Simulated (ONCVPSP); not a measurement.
neptunium: ONCV pseudisation with PBE, scalar-relativistic reference atom.

- Element: neptunium (Np)
- Generator: ONCVPSP 4.0.1
- Type: optimised norm-conserving Vanderbilt (ONCV)
- Functional: PBE
- Relativity: scalar-relativistic
- Frozen core: [Xe] 4f14 5d10
- Valence charge: 15
- Reference configuration: 5f4 6s2 6p6 6d1 7s1.5 7p0.5
- Partial waves: 6s+7s: rc 2.65 bohr, ncon 3, nbas 7, qcut 4.3 1/bohr, 2 projectors; 6p+7p: rc 2.95 bohr, ncon 4, nbas 7, qcut 5.5 1/bohr, 2 projectors; 6d: rc 3.20 bohr, ncon 4, nbas 9, qcut 5.7 1/bohr, 1 projector; 5f: rc 1.90 bohr, ncon 4, nbas 8, qcut 10.7 1/bohr, local
- Local potential: the f channel
- Core correction: Teter function, fcfact 2, rcfact 1.65

Poles of the logarithmic derivatives, all-electron (AE) and pseudo (PS). Narrow ghost or core levels that the grid stepped over were put in at their known energies. s: poles at -1.8, 1.9 (AE) and -1.8, 1.8, 4.9 (PS) Ha. p: poles at -0.8, 2.1 (AE) and -0.8, -0.4, 2.1 (PS) Ha. d: poles at 0.3, 2.7 (AE) and 0.2, 0.6, 2.9 (PS) Ha. f: poles at 0.3 (AE) and 0.3 (PS) Ha. Test radii: s 2.69, p 3.00, d 3.24, f 1.93 bohr.

- Cutoffs needed: 38 Ha and 44 Ha (the cutoffs (Ha) at which the residual kinetic energy of the hardest occupied pseudo-wave falls to 1 and 0.1 mHa per electron)
- Ghost test: ghosts flagged at negative energy: s at -101.9 eV, p at -11.8 eV; GHOST(+) flagged for d at 14.1 eV; a true bound ghost makes a file unfit for plane-wave use
- Largest excitation error: +146 meV (all-electron minus pseudo) for 5f3 6s2 6p6 6d2 7s1 7p0, out of 4 test configurations
- rms error of d²Exc/dni dnj: 4.44 mHa without and 1.68 mHa with the model core

Time and hardware: the ONCVPSP run behind this took 4.9 s on one thread (processor not recorded).
